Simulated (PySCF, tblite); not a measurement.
Isomers of C6H11FSi, one GFN2-xTB conformer each. Single-point energies are computed at PBE0/pcSseg-1 (PySCF, gas phase, no added dispersion term), electronic only.

```
                  SMILES  GFN2-xTB relative energy (kJ/mol)
C=C(C)[C@@]1(CF)C[SiH2]1                              127.2
   CCC1=CC[SiH2][C@@H]1F                                0.0
       C=CC[SiH2]CC(=C)F                              105.1
```

Conformers: `[CH2:1]=[C:2]([CH3:3])[C@@:4]1([CH2:5][F:6])[CH2:7][SiH2:8]1` with C1–C2–C4–C5 -4°, C2–C4–C5–F6 -172°; `[CH3:1][CH2:2][C:3]1=[CH:4][CH2:5][SiH2:6][C@@H:7]1[F:8]` with C1–C2–C3–C4 -105°; `[CH2:1]=[CH:2][CH2:3][SiH2:4][CH2:5][C:6](=[CH2:7])[F:8]` with C1–C2–C3–Si4 -104°, C2–C3–Si4–C5 61°, C3–Si4–C5–C6 -176°, Si4–C5–C6–C7 110°.

Task: What does PBE0/pcSseg-1 give for the same structures?

Result: 
```json
{"SMILES": "CCC1=CC[SiH2][C@@H]1F", "PBE0/pcSseg-1 E (Eh)": "-624.02130", "PBE0/pcSseg-1 (kJ/mol)": "0.0", "GFN2-xTB (kJ/mol)": "0.0", "point group": "C1"}
{"SMILES": "C=CC[SiH2]CC(=C)F", "PBE0/pcSseg-1 E (Eh)": "-623.99881", "PBE0/pcSseg-1 (kJ/mol)": "59.1", "GFN2-xTB (kJ/mol)": "105.1", "point group": "C1"}
{"SMILES": "C=C(C)[C@@]1(CF)C[SiH2]1", "PBE0/pcSseg-1 E (Eh)": "-623.97140", "PBE0/pcSseg-1 (kJ/mol)": "131.0", "GFN2-xTB (kJ/mol)": "127.2", "point group": "C1"}
```

Both levels put the same isomer lowest; measured from each level's own lowest isomer, the values differ by up to 46.0 kJ/mol (C=CC[SiH2]CC(=C)F: 105.1 against 59.1). As drawn, the highest has a three-membered ring, which the lowest lacks.

Task: Which frontier levels, dipoles and rotational constants go with these structures?

Result: 
```
                  SMILES  HOMO (eV, PBE0/pcSseg-1)  LUMO (eV)  dipole (D)       A, B, C (MHz)
   CCC1=CC[SiH2][C@@H]1F                     -7.20       0.18        1.95   2586, 1268, 982.0
       C=CC[SiH2]CC(=C)F                     -7.03       0.12        1.72  3134, 801.9, 702.4
C=C(C)[C@@]1(CF)C[SiH2]1                     -6.58      -0.15        1.28    2269, 1494, 1038
```

Task: What happens when harmonic zero-point energies from GFN2-xTB frequencies are added?

Result: 
| SMILES | ZPE (kJ/mol) | electronic (kJ/mol) | with ZPE (kJ/mol) |
| --- | --- | --- | --- |
| CCC1=CC[SiH2][C@@H]1F | 394.3 | 0.0 | 0.0 |
| C=CC[SiH2]CC(=C)F | 384.7 | 59.1 | 49.4 |
| C=C(C)[C@@]1(CF)C[SiH2]1 | 391.2 | 131.0 | 127.9 |

The zero-point energies span 9.6 kJ/mol. The order is unchanged.

Wall-clock times with 19 atoms in the input: PBE0/pcSseg-1 NMR shielding in PySCF (3 runs), 39 to 70 s each. They ran on one thread of various Arm Neoverse processors. Each time covers all that its run computed. The hosts were shared with other jobs.
